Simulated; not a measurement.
All-electron atom: Am in [Rn] 5f7 7s1 6d1 (not the ground configuration).

Calculated with a radial shooting solver on a logarithmic mesh with Libxc functionals: Dirac Kohn-Sham, LDA (Slater exchange, Perdew-Wang correlation), spin-unpolarised, spherical densities, point nucleus; open shells fill j = l - 1/2 first.

Energy parts (Ry):
| part | energy |
|---|---|
| total | -61011.6667 |
| kinetic | 76293.1711 |
| electron-nucleus | -158987.4085 |
| Hartree | 22669.3476 |
| exchange-correlation | -986.7769 |

Orbitals (lengths in bohr, moments of r in powers of bohr):
1s1/2: occ. 2; eigenvalue (Ry) -9205.248; <1/r> 130.6; <r^2> 0.0002384
2s1/2: occ. 2; eigenvalue (Ry) -1740.232; <1/r> 33.22; <r^2> 0.003495
2p1/2: occ. 2; eigenvalue (Ry) -1679.599; <1/r> 33.09; <r^2> 0.002392
2p3/2: occ. 4; eigenvalue (Ry) -1349.268; <1/r> 23.65; <r^2> 0.003554
3s1/2: occ. 2; eigenvalue (Ry) -443.6052; <1/r> 12.03; <r^2> 0.02265
3p1/2: occ. 2; eigenvalue (Ry) -416.0878; <1/r> 11.91; <r^2> 0.02028
3p3/2: occ. 4; eigenvalue (Ry) -339.3322; <1/r> 9.412; <r^2> 0.02637
3d3/2: occ. 4; eigenvalue (Ry) -296.3716; <1/r> 9.319; <r^2> 0.01970
3d5/2: occ. 6; eigenvalue (Ry) -281.0892; <1/r> 8.832; <r^2> 0.02131
4s1/2: occ. 2; eigenvalue (Ry) -114.9275; <1/r> 5.159; <r^2> 0.1044
4p1/2: occ. 2; eigenvalue (Ry) -102.4343; <1/r> 5.043; <r^2> 0.1037
4p3/2: occ. 4; eigenvalue (Ry) -82.07854; <1/r> 4.180; <r^2> 0.1306
4d3/2: occ. 4; eigenvalue (Ry) -62.37540; <1/r> 4.006; <r^2> 0.1288
4d5/2: occ. 6; eigenvalue (Ry) -58.67517; <1/r> 3.834; <r^2> 0.1372
4f5/2: occ. 6; eigenvalue (Ry) -32.71305; <1/r> 3.581; <r^2> 0.1283
4f7/2: occ. 8; eigenvalue (Ry) -31.72202; <1/r> 3.516; <r^2> 0.1323
5s1/2: occ. 2; eigenvalue (Ry) -25.75260; <1/r> 2.316; <r^2> 0.4386
5p1/2: occ. 2; eigenvalue (Ry) -20.77859; <1/r> 2.202; <r^2> 0.4732
5p3/2: occ. 4; eigenvalue (Ry) -15.74211; <1/r> 1.876; <r^2> 0.5973
5d3/2: occ. 4; eigenvalue (Ry) -8.49770; <1/r> 1.654; <r^2> 0.7445
5d5/2: occ. 6; eigenvalue (Ry) -7.74992; <1/r> 1.587; <r^2> 0.7976
5f5/2: occ. 6; eigenvalue (Ry) -0.16893; <1/r> 1.014; <r^2> 2.439
5f7/2: occ. 1; eigenvalue (Ry) -0.08584; <1/r> 0.9720; <r^2> 2.853
6s1/2: occ. 2; eigenvalue (Ry) -3.66508; <1/r> 0.9642; <r^2> 2.161
6p1/2: occ. 2; eigenvalue (Ry) -2.22968; <1/r> 0.8480; <r^2> 2.751
6p3/2: occ. 4; eigenvalue (Ry) -1.45259; <1/r> 0.7033; <r^2> 3.825
6d3/2: occ. 1; eigenvalue (Ry) -0.09445; <1/r> 0.3652; <r^2> 17.19
6d5/2: occ. 0; eigenvalue (Ry) -0.06777; <1/r> 0.3277; <r^2> 21.80
7s1/2: occ. 1; eigenvalue (Ry) -0.28264; <1/r> 0.3040; <r^2> 19.34

The highest occupied level is 5f7/2 at -1.168 eV. The density falls to 0.001 e/bohr^3 at r = 5.04 bohr. Summed over all electrons, <r^2> = 95.65 bohr^2, which gives a Langevin (diamagnetic) susceptibility term of -75.8 x 10^-6 cm^3/mol.

Timing: the run behind this took 0.23 s (wall time) on one thread (processor not recorded).
